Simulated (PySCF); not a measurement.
**Spin states and ions at one geometry of Bi(CN)3**

PySCF 2.14.0, RKS B3LYP, Bi def2-SVP with ECP60, C def2-SVP, N def2-SVP; non-relativistic Hamiltonian with scalar-relativistic core potentials where named; density fitting; no spin-orbit coupling; singlets restricted, open shells unrestricted. The geometry is relaxed for charge 0, singlet, vacuum:

```xyz
7

Bi    0.0000    0.0000   -1.1835
C     1.8799    0.0000    0.0376
N     2.9203    0.0000    0.5556
C    -0.9399    1.6280    0.0376
N    -1.4601    2.5290    0.5556
C    -0.9399   -1.6280    0.0376
N    -1.4601   -2.5290    0.5556
```

Energies count from the relaxed state; an electron taken off or put on is at rest in vacuum. Charges and spins are Mulliken's.

```tsv
state	energy (eV)	spin squared	charge on Bi1 (e)	spin on Bi1 (e)	dipole about the centre of mass (D)
charge 0, singlet, vacuum	0.00	0.00	1.00	0.00	6.40
charge 0, triplet, vacuum	5.25	2.01	0.73	0.99	5.23
charge +1, doublet, vacuum	11.62	0.76	1.28	0.14	3.74
```

Question: What does the state charge -1, doublet, vacuum give?

Answer: energy (eV) -1.03, spin squared 0.75, charge on Bi1 (e) 0.37, spin on Bi1 (e) 0.71, dipole about the centre of mass (D) 7.07.

With an electron taken off (doublet) the charges change, summed by element, by Bi +0.27 e, C +0.27 e, N +0.45 e. The vertical ionisation energy is 11.62 eV, against −ε(HOMO) = 9.60 eV of the relaxed state. The level lies 2.0 eV too high, as is usual for semilocal functionals and global hybrids, which keep a self-interaction error.

With an electron put on (doublet) the charges change, summed by element, by Bi -0.63 e, C +0.01 e, N -0.38 e. The vertical electron affinity is 1.03 eV, against −ε(LUMO) = 3.00 eV of the relaxed state. The basis has no diffuse functions, which an added electron needs. The added electron's level lies above zero.

Open shells may have lower solutions than those found.

Time and hardware: 5 timed runs behind this (inputs of 7 atoms) took 3.7 to 75 s of wall time each (median 6.3 s), on 2 threads of Arm Neoverse V1. The hosts were shared with other jobs.
